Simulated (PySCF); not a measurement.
2-fluorocyclopent-2-en-1-one (C5H5FO), SMILES O=C1CCC=C1F. Atoms are numbered in the order given.

```xyz
12

O      1.7565    -1.0517     0.0000
C      0.8495    -0.2601     0.0000
C      0.9398     1.2580     0.0000
C     -0.5078     1.7693     0.0000
C     -1.3535     0.5310     0.0000
C     -0.5993    -0.5755     0.0000
F     -1.0161    -1.8239     0.0000
H      1.5145     1.5810     0.8814
H      1.5145     1.5810    -0.8814
H     -0.7313     2.3953     0.8802
H     -0.7313     2.3953    -0.8802
H     -2.4452     0.5403     0.0000
```
Charge 0, spin multiplicity 1.

The structure is a stationary point at PBE0-D3(BJ)/def2-SVP. The values are those of a single conformer.

All values below come from CAM-B3LYP/def2-TZVP (PySCF).

ESP charges are fitted to the potential on shells at 1.4 to 2.0 van der Waals radii. Atomic charges (e):

| atom | Löwdin | Mulliken | meta-Löwdin | ESP fit | IAO |
|---|---|---|---|---|---|
| O1 | 0.14 | -0.26 | -0.42 | -0.53 | -0.42 |
| C2 | -0.31 | 0.12 | 0.36 | 0.62 | 0.37 |
| C3 | -0.20 | -0.21 | -0.25 | -0.42 | -0.31 |
| C4 | -0.23 | -0.17 | -0.19 | -0.07 | -0.25 |
| C5 | -0.10 | -0.17 | -0.12 | -0.24 | -0.16 |
| C6 | -0.28 | 0.20 | 0.23 | 0.15 | 0.24 |
| F7 | 0.23 | -0.18 | -0.24 | -0.17 | -0.25 |
| H8 | 0.15 | 0.14 | 0.14 | 0.15 | 0.17 |
| H9 | 0.15 | 0.14 | 0.14 | 0.15 | 0.17 |
| H10 | 0.15 | 0.12 | 0.12 | 0.09 | 0.15 |
| H11 | 0.15 | 0.12 | 0.12 | 0.09 | 0.15 |
| H12 | 0.15 | 0.15 | 0.14 | 0.18 | 0.17 |

Computed Mayer and Wiberg (Löwdin basis) orders of the bonds:
| bond | Mayer | Wiberg |
|---|---|---|
| O1–C2 | 2.16 | 2.67 |
| C2–C3 | 0.93 | 1.13 |
| C3–C4 | 0.95 | 1.17 |
| C4–C5 | 0.95 | 1.20 |
| C2–C6 | 1.00 | 1.13 |
| C5–C6 | 1.72 | 1.85 |
| C6–F7 | 1.09 | 1.79 |
| C3–H8 | 0.95 | 0.84 |
| C3–H9 | 0.95 | 0.84 |
| C4–H10 | 0.95 | 0.84 |
| C4–H11 | 0.95 | 0.84 |
| C5–H12 | 0.94 | 0.84 |
